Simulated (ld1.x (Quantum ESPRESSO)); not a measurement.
# PBEsol ultrasoft dataset for tellurium (Te), scalar-relativistic all-electron reference.

tellurium (Te), ultrasoft, made with ld1.x (Quantum ESPRESSO) 7.5 (PBEsol, scalar-relativistic). Core [Ar] 3d10 4s2, reference 4p6 4d10 5s2 5p4. Waves: 5s (bound): rcut 1.90, rcutus 2.15 bohr; 5s channel at 1.35 Ry: rcut 1.90, rcutus 2.15 bohr; 4p (bound): rcut 1.05, rcutus 1.20 bohr; 5p (bound): rcut 1.05, rcutus 1.20 bohr; 4d (bound): rcut 1.00, rcutus 1.15 bohr; 4d channel at -2.7 Ry: rcut 1.00, rcutus 1.15 bohr. Local part: all-electron potential smoothed inside 1.15 bohr (lloc = -1). Core correction: Bessel-smoothed model core inside 1.10 bohr. Augmentation charge: PSQ, radius 0.85 bohr.

Task: Does the generator finish with these settings?

Result: No. ld1.x (Quantum ESPRESSO) 7.5 stopped with "chargeps: negative rho": the spherical valence density built from the smooth waves and the augmentation charge turned negative at some radius.

The calculation behind this lasted 0.11 s of wall time on one thread (processor not recorded).
